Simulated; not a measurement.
A set of 12 reactions (hydrogenolysis), with CCSD(T)/CBS values in kJ/mol:

```tsv
reaction	ΔE
`CC1=C(O)N1` + H₂ → `OC1=CN1` + CH₄	-43.3
`CC([SiH3])C=N` + H₂ → `N=CC[SiH3]` + CH₄	-72.1
`CC(=O)OBCl` + H₂ → `BCl` + `CC(=O)O`	86.4
`FC1=C([SiH3])N1` + H₂ → `FC1=CN1` + SiH₄	22.4
`CC[CH](F)[AlH2]` + H₂ → `F[CH2][AlH2]` + `CC`	-50.2
`C=N[CH](F)[GeH3]` + H₂ → `C=N[CH2][GeH3]` + H–F	-110.5
`[F][In]([F])[O]CC(F)(F)F` + H₂ → `[F][InH][F]` + `OCC(F)(F)F`	-1.5
`N[SiH2][SiH](F)[SiH3]` + H₂ → `N[SiH2][SiH2]F` + SiH₄	-21.7
`FC1C=C1S` + H₂ → `SC1=CC1` + H–F	-71.5
`N=C([SiH3])S` + H₂ → `N=CS` + SiH₄	-27.6
`ClB1NCO1` + H₂ → `B1NCO1` + HCl	60.8
`[OH][AlH][SiH2]O` + H₂ → `O[SiH2][AlH2]` + H₂O	118.9
```

Calculated with an electronic-structure code (gas phase, PBE0-D4/def2-TZVP geometries, no zero-point term in ΔE). CCSD(T)/CBS is the MP2 limit (def2-TZVPP, def2-QZVPP) plus CCSD(T) − MP2 in def2-TZVPP, frozen cores. This one scheme is used for every species. Functionals use def2-TZVPP. B3LYP here is the variant with VWN-RPA as its local correlation; programs differ in this. def2 core potentials past Kr. For Ge, In outer-core shells are correlated without core-valence functions, which leaves a few kJ/mol of doubt a bond. Scalar relativity is left out up to krypton. Each species was taken in one conformer, which may not be the lowest. Close contacts that the SMILES don't draw, and that count in the energies: F···In 2.52 Å in `[F][In]([F])[O]CC(F)(F)F`.

(1) Give the mean, mean absolute and largest difference (level minus CCSD(T)/CBS, kJ/mol) for: PBE-D4, r2SCAN-D4, PBE0-D4, B3LYP-D4, ωB97X-V, PBE0, MP2/def2-TZVPP, SCS-MP2/def2-TZVPP, CCSD(T)/def2-TZVPP, HF/def2-QZVPP, MP2/def2-QZVPP, SCS-MP2/def2-QZVPP, HF/CBS(def2), MP2/CBS(def2). (Estimate.)

The largest T1 diagnostic in the set is 0.017, for `[F][InH][F]` (customary mark 0.02).

CCSD(T)/CBS is a level of theory with its own doubt, and the functionals carry their triple-zeta basis error, so these figures describe this set and don't rank the functionals.

## Answers

(1) The program gave:
| level | mean | mean absolute | largest |
| --- | --- | --- | --- |
| PBE-D4 | 5.0 | 7.5 | 18.7 |
| r2SCAN-D4 | 5.8 | 7.3 | 20.6 |
| PBE0-D4 | -0.6 | 6.2 | -20.6 |
| B3LYP-D4 | 1.2 | 5.3 | 15.4 |
| ωB97X-V | -0.4 | 5.8 | 16.4 |
| PBE0 | -5.0 | 8.2 | -27.5 |
| MP2/def2-TZVPP | 2.1 | 4.2 | 8.8 |
| SCS-MP2/def2-TZVPP | -1.7 | 3.0 | -12.3 |
| CCSD(T)/def2-TZVPP | -1.5 | 2.4 | -7.5 |
| HF/def2-QZVPP | -18.7 | 19.6 | -35.0 |
| MP2/def2-QZVPP | 3.0 | 5.0 | 8.1 |
| SCS-MP2/def2-QZVPP | -0.9 | 2.3 | -9.8 |
| HF/CBS(def2) | -18.7 | 19.6 | -35.0 |
| MP2/CBS(def2) | 3.6 | 5.5 | 8.9 |

Wall times of runs on species here (2 to 14 atoms): PBE-D4/def2-TZVPP single point (33 runs), 0.1 to 4.1 s each on 2 to 4 threads, plus one NVIDIA H100 GPU for one of the runs; r2SCAN-D4/def2-TZVPP single point (33 runs), 0.2 to 8 s each on 2 to 4 threads, plus one NVIDIA H100 GPU for one of the runs; MP2/def2-QZVPP single point (24 runs), 5.5 to 39 s each on 2 to 4 threads, plus one NVIDIA H100 GPU for one of the runs; PBE0-D4/def2-TZVP vibrational analysis (27 runs), 0.15 s to 3 min each on 2 to 4 threads, plus one NVIDIA H100 GPU for one of the runs. They ran on various AMD EPYC, Arm Neoverse and Intel Xeon processors (where recorded). Some hosts and some GPUs were shared, so the times are rough. The program was a development build.
